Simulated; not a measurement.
Rf2+, configuration [Rn] 5f14 7s2 (the NIST ground configuration).

Calculated with a radial shooting solver on a logarithmic mesh with Libxc functionals: Dirac Kohn-Sham, Wu-Cohen GGA, spin-unpolarised, spherical densities, point nucleus.

Energy parts (eV):
| part | energy |
|---|---|
| total | -1055147.59 |
| kinetic | 1415953.88 |
| electron-nucleus | -2837970.41 |
| Hartree | 383305.36 |
| exchange-correlation | -16436.42 |

Orbitals (lengths in bohr, moments of r in powers of bohr; <r^-3> diverges for s and p1/2; r(max) is where P^2 peaks; r(90%) holds 90 % of the orbital's charge):
| orbital | occ. | eigenvalue (eV) | <1/r> | <r^-3> | r(max) | r(90%) |
|---|---|---|---|---|---|---|
| 1s1/2 | 2 | -157791.7 | 158.3 | - | 0.006308 | 0.0211 |
| 2s1/2 | 2 | -30970.09 | 41.24 | - | 0.03963 | 0.0738 |
| 2p1/2 | 2 | -29950.39 | 40.98 | - | 0.02710 | 0.0632 |
| 2p3/2 | 4 | -22739.55 | 26.31 | 55700 | 0.03777 | 0.0792 |
| 3s1/2 | 2 | -8123.085 | 14.67 | - | 0.1130 | 0.180 |
| 3p1/2 | 2 | -7665.342 | 14.52 | - | 0.1038 | 0.172 |
| 3p3/2 | 4 | -5950.966 | 10.61 | 14600 | 0.1247 | 0.202 |
| 3d3/2 | 4 | -5274.080 | 10.51 | 2630 | 0.09487 | 0.179 |
| 3d5/2 | 6 | -4956.689 | 9.847 | 1863 | 0.1002 | 0.187 |
| 4s1/2 | 2 | -2226.542 | 6.267 | - | 0.2505 | 0.374 |
| 4p1/2 | 2 | -2014.322 | 6.135 | - | 0.2456 | 0.374 |
| 4p3/2 | 4 | -1540.759 | 4.801 | 4120 | 0.2846 | 0.429 |
| 4d3/2 | 4 | -1219.326 | 4.631 | 715.3 | 0.2708 | 0.429 |
| 4d5/2 | 6 | -1137.684 | 4.395 | 490.4 | 0.2813 | 0.444 |
| 4f5/2 | 6 | -714.1885 | 4.167 | 129.6 | 0.2329 | 0.433 |
| 4f7/2 | 8 | -690.9927 | 4.079 | 119.0 | 0.2374 | 0.440 |
| 5s1/2 | 2 | -541.5475 | 2.861 | - | 0.5054 | 0.740 |
| 5p1/2 | 2 | -452.3291 | 2.740 | - | 0.5143 | 0.765 |
| 5p3/2 | 4 | -325.2850 | 2.223 | 1096 | 0.5906 | 0.884 |
| 5d3/2 | 4 | -198.1882 | 2.006 | 165.8 | 0.6197 | 0.976 |
| 5d5/2 | 6 | -179.7116 | 1.909 | 111.1 | 0.6429 | 1.02 |
| 6s1/2 | 2 | -95.8786 | 1.198 | - | 1.046 | 1.62 |
| 6p1/2 | 2 | -68.2140 | 1.073 | - | 1.124 | 1.80 |
| 6p3/2 | 4 | -47.3613 | 0.8525 | 166.0 | 1.339 | 2.19 |
| 5f5/2 | 6 | -37.4899 | 1.430 | 17.57 | 0.7356 | 1.45 |
| 5f7/2 | 8 | -34.4952 | 1.387 | 15.63 | 0.7513 | 1.50 |
| 7s1/2 | 2 | -20.4111 | 0.4503 | - | 2.537 | 4.01 |
| 6d3/2 | 0 | -19.1183 | 0.5869 | 12.56 | 1.760 | 3.26 |
| 6d5/2 | 0 | -17.7716 | 0.5518 | 7.942 | 1.863 | 3.44 |
| 7p1/2 | 0 | -14.7451 | 0.3800 | - | 2.957 | 4.75 |
| 7p3/2 | 0 | -12.0734 | 0.3232 | 23.13 | 3.481 | 5.54 |

The highest occupied level is 7s1/2 at -20.411 eV. For comparison, the ionisation energy in NIST's Atomic Spectra Database is 23.84 eV (theoretical). In exact Kohn-Sham theory the highest level is minus the ionisation energy, but local and semilocal functionals leave it too shallow, through self-interaction and a potential that decays too fast; potentials with the right tail come closer.

The calculation behind this needed 0.24 s of wall time on one thread (processor not recorded).
